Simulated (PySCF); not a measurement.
BF₂H₄NO, neutral, multiplicity 1. Atoms are numbered in the order given.

```xyz
9

B      0.0213    -0.1948     0.0000
F      0.7624    -0.4388    -1.1451
F      0.7624    -0.4388     1.1451
O     -1.3113    -0.6542     0.0000
H     -1.3421    -1.6175     0.0000
N     -0.1850     1.4689     0.0000
H     -0.7114     1.7489     0.8303
H      0.7199     1.9439     0.0000
H     -0.7114     1.7489    -0.8303
```
Charge 0, spin multiplicity 1.

Geometry: B3LYP-D3(BJ)/def2-SVP. Other conformers were not sampled.

The numbers are results of HF/pcSseg-1 run with PySCF, not measurements.

GIAO shieldings, no solvent; atoms alike by connectivity are averaged. δ = σ(ref) − σ: ¹¹B against BF3 (σ = 102.7 ppm); ¹⁹F against CFCl3 (σ = 238.5 ppm); ¹⁷O against H2O (σ = 333.0 ppm); ¹H against TMS (σ = 31.99 ppm); ¹⁵N against NH3 (σ = 267.3 ppm), references at their B3LYP-D3(BJ)/def2-TZVP geometries, non-relativistic.

### Question
Estimate the chemical shifts. (Estimate from the structure and the level; the computed values follow.)

### Answer

```json
[
 {"nucleus": "¹¹B", "atoms": "B1", "count": "1", "δ (ppm)": "-11.9"},
 {"nucleus": "¹⁹F", "atoms": "F2, F3", "count": "2", "δ (ppm)": "-123.5"},
 {"nucleus": "¹⁷O", "atoms": "O4", "count": "1", "δ (ppm)": "40.0"},
 {"nucleus": "¹H", "atoms": "H7, H8, H9", "count": "3", "δ (ppm)": "3.17"},
 {"nucleus": "¹H", "atoms": "H5", "count": "1", "δ (ppm)": "1.74"},
 {"nucleus": "¹⁵N", "atoms": "N6", "count": "1", "δ (ppm)": "50.2"}
]
```
